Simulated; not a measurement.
The mean radii <r> (bohr) of the occupied orbitals of an atom or ion are listed with their occupations. Method: scalar-relativistic Kohn-Sham, PBEsol, spin-polarised, spherical densities, finite nucleus; Fermi nuclear charge, rms radius of each element as measured or else 0.836 A^(1/3) + 0.57 fm; computed with a radial shooting solver on a logarithmic mesh with Libxc functionals.

orbital  occ.      <r>
1s up       1  0.01143
1s down     1  0.01143
2s up       1  0.04777
2s down     1  0.04776
2p up       3  0.04613
2p down     3  0.04612
3s up       1   0.1210
3s down     1   0.1211
3p up       3   0.1265
3p down     3   0.1266
3d up       5   0.1148
3d down     3   0.1149

Name the element and its charge. Open shells, if any, are filled with parallel spins first.

Answer. Z = 103, lawrencium, charge +77: Lr77+ in [Ar] 3d8. The 1s radius gives Z: for a bare nucleus <r> = (2 gamma + 1)/(2Z) with gamma = sqrt(1 - (Z/c)^2), 0.01126 bohr for Z = 103, and screening makes it slightly larger (0.01143 here). The occupations add up to 26, and the charge is Z minus that.

Run time: the calculation behind this needed 0.14 s of wall time on one thread (processor not recorded).
